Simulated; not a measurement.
## One reagent, a row of partners

Four-centre ligand exchange: C₂H₇B ([BH2][CH2][CH3]) meets different reagents, and the same bond of it breaks. Each row is one chosen step, not always the lowest open to these reactants.

Gas-phase electronic energies, without zero-point energy, by CCSD(T) at an estimated basis limit (MP2 extrapolated from triple and quadruple zeta, plus CCSD(T) − MP2 in triple zeta); the program, def2-TZVPP and QZVPP, frozen cores, on PBE0-D4/def2-TZVP structures. Extrapolation: Hartree–Fock as exp(−7.88 √X), correlation as X^−2.97. All energies, in kJ/mol, count from the separated reactants, without counterpoise correction; the start and end structures are the complexes reached by relaxing down from the saddle, and deeper ones may exist. Brackets give SMILES, or, where every atom is bracketed, only which atoms are joined. Steps whose reference was doubtful or whose search ended elsewhere are left out.

| reactants | products | broken | formed | start structure | saddle | end structure | saddle by PBE-D4/TZ |
| --- | --- | --- | --- | --- | --- | --- | --- |
| C₂H₇B ([BH2][CH2][CH3]) + NH₃ | BNH₄ ([BH2][NH2]) + C₂H₆ (CC) | B–C, H–N | B–N, C–H | -109.8 | 72.8 | -151.4 | 32.1 |
| C₂H₇B ([BH2][CH2][CH3]) + HF | BH₂F ([BH2][F]) + C₂H₆ (CC) | B–C, F–H | B–F, C–H | -11.4 | ? | -148.9 | 27.6 |
| C₂H₇B ([BH2][CH2][CH3]) + H₂ | C₂H₆ (CC) + BH₃ | B–C, H–H | B–H, C–H | -0.1 | 59.0 | -21.7 | 19.2 |

Task: What is the height of the saddle for C₂H₇B ([BH2][CH2][CH3]) + HF? (An estimate is asked for; the value comes from the calculation.)

Result: Computed: 71.3 kJ/mol relative to the separated reactants, between the members at 59.0 and 72.8; above its start structure the barrier is 71.3 − (-11.4) ≈ 82.7 kJ/mol.

Task: How do the PBE-D4 saddles lie against the coupled-cluster estimate?

Result: All lower, by 39.8 to 43.8 kJ/mol.

The T1 diagnostic stays at or below 0.011.

For scale, one of the runs: CCSD(T)/def2-TZVPP, 264 basis functions, launched by `dft run in.yaml --threads 4 --pin off --events-out ev --progress --plain --max-ram 9574MiB`. The run took 6.4 min on 4 CPU threads of an AMD EPYC (shared host), with 6.8 GiB of host memory at its peak.
